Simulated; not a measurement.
Problem. Charge is removed step by step from the 2p (averaged over the sub-levels emptied) level of Cn, starting from [Rn] 5f14 6d10 7s2. Code: a radial shooting solver on a logarithmic mesh with Libxc functionals. Model: Dirac Kohn-Sham, PBE, spin-unpolarised, spherical densities, point nucleus. At the starting occupation the eigenvalue is -30688 eV. Estimate the energy to remove one whole electron from this level, the eigenvalue at the end, and how far E(n) bends from a straight line.

Solution. Delta-SCF 30910 eV; final eigenvalue -31133 eV; the deviation from the straight line is -55.700 eV at 0.5 electron removed, the largest on the grid computed. Slater's transition state (half an electron removed) gives 30910 eV. Integrating minus the eigenvalue over the occupation (Janak's theorem) gives 30910 eV. The mean slope of the eigenvalue, de/dn, is 446 eV per electron.

Time and hardware: 5 timed runs behind this took 0.29 to 0.31 s of wall time each (median 0.3 s), on one thread (processor not recorded).
